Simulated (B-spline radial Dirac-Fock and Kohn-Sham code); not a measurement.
Level of theory: multi-electron Dirac-Fock with separately optimised hole states, Breit and Lamb-shift corrections added in first order; an atomic code on a B-spline grid. Free neutral atoms.

Question: Order these X-ray lines by photon energy, lowest first.
A. Fr Kβ3
B. Rn Kβ3
C. Pt Kβ2'
D. Rn Kα1
E. Md Kα1
F. Fr Kα1

Answer: C (77865.7 eV), D (83780.4 eV), F (86098.9 eV), B (94233.9 eV), A (96802.0 eV), E (124166.3 eV).

Values without a named source are computed, but for edge energies of neutral atoms, which are taken from tables.
